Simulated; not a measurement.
Initial-state core-level shifts of neutral meitnerium when its valence configuration changes from [Rn] 5f14 6d7 7s2. All-electron calculation, Dirac Kohn-Sham, PBE, spin-unpolarised, spherical densities, point nucleus; open shells fill j = l - 1/2 first. Program: a radial shooting solver on a logarithmic mesh with Libxc functionals. Shifts are changes of the shell-averaged eigenvalues in eV (positive: less bound).

| valence | 2s | 4s | 5s | 6s |
|---|---|---|---|---|
| 5f13.5 6d7 7s2 7p0.5 | -5.311 | -5.597 | -5.346 | -3.479 |
| 5f13 6d8 7s2 | -7.921 | -8.495 | -7.977 | -4.202 |
| 5f12.5 6d8 7s2 7p0.5 | -13.407 | -14.272 | -13.461 | -7.718 |
| 5f14 6d7 7s1 7p1 | -1.269 | -1.281 | -1.281 | -1.273 |
| 5f13.5 6d9 7p0.5 | -2.668 | -2.967 | -2.724 | -0.842 |
| 5f14 6d6 7s2 7p1 | -2.677 | -2.679 | -2.674 | -2.671 |
| 5f14 6d7 7p2 | -2.436 | -2.460 | -2.460 | -2.444 |
| 5f14 6d8 7s1 | +1.224 | +1.220 | +1.218 | +1.234 |
| 5f13.5 6d8 7p1.5 | -5.121 | -5.429 | -5.184 | -3.308 |

Timing: 10 timed runs behind this took 0.26 to 0.28 s of wall time each (median 0.27 s), on one thread (processor not recorded).
